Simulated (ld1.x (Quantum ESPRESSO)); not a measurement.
# Bi: PAW pseudisation with PBE, fully relativistic reference atom.

ld1.x (Quantum ESPRESSO) 7.5 input, shortened:

```
&input
   title='Bi', zed=83., rel=2, dft='PBE', iswitch=3,
   config='[Xe] 4f14 5d10 6s2 6p1.5', rel_dist='average'
 /
 &inputp
   pseudotype=3, lpaw=.true., tm=.true., lloc=-1, rcloc=2.15,
   nlcc=.true., new_core_ps=.true., rcore=1.45,
   which_augfun='BESSEL', rmatch_augfun=1.10
 /
4
6S  1  0   2.00   0.00  1.45  1.70  0.0
6S  1  0   0.00  -1.40  1.45  1.70  0.0
6P  2  1   1.50   0.00  1.70  2.35  0.0
6P  2  1   0.00  -0.35  1.70  2.35  0.0
 &test
   configts(1)='6s2 6p1.5'
 /
```

Open shells are filled in proportion to 2j + 1 (rel_dist='average').

All-electron outer shells of the reference configuration (PBE, scalar-relativistic, ld1.x):

| shell | level (eV) | outermost node (bohr) | outermost maximum (bohr) |
| --- | --- | --- | --- |
| 6s | -26.31 | 0.98 | 1.86 |
| 6p | -15.22 | 1.14 | 2.32 |

(1) Is a potential produced?

Answers

(1) No. ld1.x (Quantum ESPRESSO) 7.5 stopped with "new_paw_hamiltonian: negative rho": the spherical valence density built from the smooth waves and the augmentation charge turned negative at some radius.

The run behind this lasted 0.17 s of wall time on one thread (processor not recorded).
